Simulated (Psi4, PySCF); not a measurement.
Torsional profile of 2-phenylbenzoxazole, SMILES c1ccc(-c2nc3ccccc3o2)cc1 (C13H9NO), singlet. Scanned: dihedral O13–C5–C4–C3; all other coordinates were relaxed at GFN2-xTB. Points at φ and −φ are mirror images. Heavy atoms are numbered in the order of the SMILES c1ccc(-c2nc3ccccc3o2)cc1, hydrogens after them in the order of the atoms that carry them; the mirror image has the same energies with the sign of each dihedral reversed.

Levels of theory: RHF/3-21G = restricted Hartree-Fock/3-21G, density fitting // GFN2-xTB in PySCF; PBE-D3(BJ)/def2-SVP // GFN2-xTB (Psi4).

Energies relative to the lowest point of each profile, in eV:

```
φ / °  RHF/3-21G
-----  ---------
-160       0.040
-140       0.149
-120       0.296
-100       0.415
0          0.000
20         0.039
40         0.148
60         0.297
100        0.415
120        0.296
160        0.040
180        0.000
```

### Question
Predict the corresponding PBE-D3(BJ)/def2-SVP column.

### Answer
-160: 0.033; -140: 0.124; -120: 0.249; -100: 0.351; 0: 0.000; 20: 0.032; 40: 0.123; 60: 0.250; 100: 0.351; 120: 0.249; 160: 0.033; 180: 0.000 (eV).
